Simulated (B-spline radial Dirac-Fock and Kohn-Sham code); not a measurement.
## Ionisation of each subshell: Np⁺

System: neptunium as Np⁺, [Rn] 5f4 6d1 7s1; nuclear rms radius 5.7436 fm (A = 237).

The run's input, task.json:

```json
{"items": [{
  "Z": 93,
  "q": 1,
  "cfg": [[1, 0, 2], [2, 0, 2], [2, 1, 6], [3, 0, 2], [3, 1, 6], [3, 2, 10], [4, 0, 2], [4, 1, 6], [4, 2, 10], [4, 3, 14], [5, 0, 2], [5, 1, 6], [5, 2, 10], [5, 3, 4], [6, 0, 2], [6, 1, 6], [6, 2, 1], [7, 0, 1]],
  "A": 237,
  "rrms": 5.7436,
  "do": ["binding"]
}]}
```

Launch: `python xray_run.py task.json out`

Model: multi-electron Dirac-Fock with separately optimised hole states, Breit and Lamb-shift corrections added in first order. Program: an atomic code on a B-spline grid. Correlation and solid-state effects are left out. Energies are counted from the vacuum level. Subshells whose hole state is unreliable or did not converge are left out.

All terms are in eV, carry their sign (relaxation lowers the binding energy) and add up to the binding energy; ⟨r⟩ is the mean radius of the orbital in the initial state.

| subshell | −ε (Koopmans) | relaxation | Breit | QED | binding energy | ⟨r⟩ (bohr) |
| --- | --- | --- | --- | --- | --- | --- |
| K (1s) | 119547.8 | -106.77 | -498.36 | -266.10 | 118676.5 | 0.013 |
| L1 (2s) | 22616.3 | -64.46 | -62.11 | -44.31 | 22445.4 | 0.056 |
| L2 (2p1/2) | 21790.0 | -70.35 | -102.81 | -3.67 | 21613.2 | 0.045 |
| L3 (2p3/2) | 17746.5 | -64.08 | -54.45 | -5.81 | 17622.1 | 0.055 |
| M1 (3s) | 5820.6 | -37.13 | -12.29 | -10.43 | 5760.8 | 0.145 |
| M2 (3p1/2) | 5445.6 | -38.76 | -20.78 | -1.17 | 5384.8 | 0.136 |
| M3 (3p3/2) | 4501.7 | -35.29 | -10.22 | -1.56 | 4454.7 | 0.154 |
| M4 (3d3/2) | 3912.1 | -39.04 | -9.04 | 0.73 | 3864.8 | 0.133 |
| M5 (3d5/2) | 3723.2 | -37.91 | -5.94 | 0.26 | 3679.6 | 0.139 |
| N1 (4s) | 1544.4 | -17.96 | -2.80 | -2.77 | 1520.9 | 0.314 |
| N2 (4p1/2) | 1373.7 | -18.12 | -4.86 | -0.24 | 1350.4 | 0.313 |
| N3 (4p3/2) | 1123.1 | -16.29 | -2.02 | -0.35 | 1104.5 | 0.348 |
| N4 (4d3/2) | 850.5 | -16.59 | -1.48 | 0.22 | 832.7 | 0.345 |
| N5 (4d5/2) | 804.3 | -16.06 | -0.73 | 0.11 | 787.6 | 0.355 |
| N6 (4f5/2) | 444.9 | -16.91 | 0.02 | 0.20 | 428.2 | 0.344 |
| N7 (4f7/2) | 432.9 | -16.62 | 0.35 | 0.16 | 416.8 | 0.349 |
| O1 (5s) | 365.1 | -7.90 | -0.59 | -0.67 | 355.9 | 0.658 |
| O2 (5p1/2) | 295.8 | -7.57 | -1.02 | -0.03 | 287.2 | 0.684 |
| O3 (5p3/2) | 236.1 | -6.64 | -0.34 | -0.06 | 229.0 | 0.759 |
| O4 (5d3/2) | 131.2 | -5.83 | -0.15 | 0.07 | 125.3 | 0.849 |
| O5 (5d5/2) | 122.1 | -5.55 | -0.01 | 0.04 | 116.5 | 0.876 |
| O6,7 (5f) | 16.29 | -2.88 | 0.10 | 0.03 | 13.55 | 1.380 |
| P2 (6p1/2) | 44.03 | -1.88 | -0.16 | 0.00 | 41.99 | 1.620 |
| P3 (6p3/2) | 33.47 | -1.40 | -0.04 | 0.00 | 32.03 | 1.850 |
| P4,5 (6d) | 10.92 | -0.38 | 0.00 | 0.01 | 10.56 | 2.981 |
| Q1 (7s) | 11.25 | -0.12 | -0.01 | -0.02 | 11.10 | 3.899 |

For the deepest level, K (1s), the Breit terms make up -0.420 % of the binding energy, QED -0.224 % and orbital relaxation -0.090 %.

Spin-orbit splittings: 2p 3991.0 eV, 3p 930.2 eV, 3d 185.2 eV, 4p 246.0 eV, 4d 45.08 eV, 4f 11.43 eV, 5p 58.16 eV, 5d 8.73 eV.

Values without a named source are computed, but for edge energies of neutral atoms, which are taken from tables.
